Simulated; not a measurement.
Reaction (substitution at a C–C bond): `BOC(C)[SiH3]` + `[NH]=[V]([NH2])([OH])[OH]` → `C[N]=[V]([NH2])([OH])[OH]` + `BOC[SiH3]`

Isolated molecules relaxed with PBE0-D4/def2-TZVP; ΔE leaves out vibrations. CCSD(T)/CBS is the MP2 limit (def2-TZVPP, def2-QZVPP) plus CCSD(T) − MP2 in def2-TZVPP, frozen cores. Functionals use def2-TZVPP. For V outer-core shells are correlated without core-valence functions, which leaves a few kJ/mol of doubt a bond. Scalar relativity is left out up to krypton. One conformer a species, not always the lowest.

| species | ωB97X-V energy (Eh) |
| --- | --- |
| `BOC(C)[SiH3]` | -471.19067 |
| `[NH]=[V]([NH2])([OH])[OH]` | -1206.96129 |
| `C[N]=[V]([NH2])([OH])[OH]` | -1246.27816 |
| `BOC[SiH3]` | -431.86925 |

(1) Work out ΔE.

Largest T1 diagnostic among the species: 0.030, so the coupled-cluster value is less sure than usual.

## Answers

(1) ΔE = (-1246.27816) + (-431.86925) − (-471.19067) − (-1206.96129) = 0.00455 Eh = +2.9 kcal/mol. CCSD(T)/CBS gives +2.4 kcal/mol.

The D4 term adds +1.0 kcal/mol with B3LYP and +0.5 kcal/mol with PBE0; it sums over pairs of atoms, weighted by their polarisabilities, and B3LYP, whose exchange is more repulsive, gets the larger term.

B3LYP here is the variant with VWN-RPA as its local correlation; programs differ in this.

Wall times of runs on species here: CCSD(T)/def2-TZVPP single point (4 runs), 11 s to 7.7 min each. They ran on 2 to 4 threads of various AMD EPYC and Arm Neoverse processors, plus one NVIDIA H100 GPU for one of the runs. Shared hosts and GPUs; development build.
